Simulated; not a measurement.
The numbers below are computed, except where a source is named.
Species: the tungsten ion W+. Configuration: [Xe] 4f14 5d4 6s1. Level of theory: scalar-relativistic Kohn-Sham, r2SCAN, spin-polarised, spherical densities, finite nucleus; open shells are filled with parallel spins first (spin-orbit coupling, left out, can overturn this in heavy ions); meta-GGA in the generalised Kohn-Sham scheme; Fermi nuclear charge, rms radius 5.3658 fm (a radial shooting solver on a logarithmic mesh with Libxc functionals).

X-ray form factor f0, the Fourier transform of the density (f0(0) = 73):

sin(theta)/lambda (1/angstrom)  f0 (electrons)
0.05                                    72.061
0.1                                     69.569
0.15                                    66.214
0.2                                     62.576
0.25                                    58.962
0.3                                     55.492
0.4                                     49.134
0.5                                     43.622
0.6                                     38.901
0.8                                     31.298
1                                       25.564
1.25                                    20.575
1.5                                     17.439
2                                       13.812

Cost: the run behind this took 0.27 s on one thread (processor not recorded).
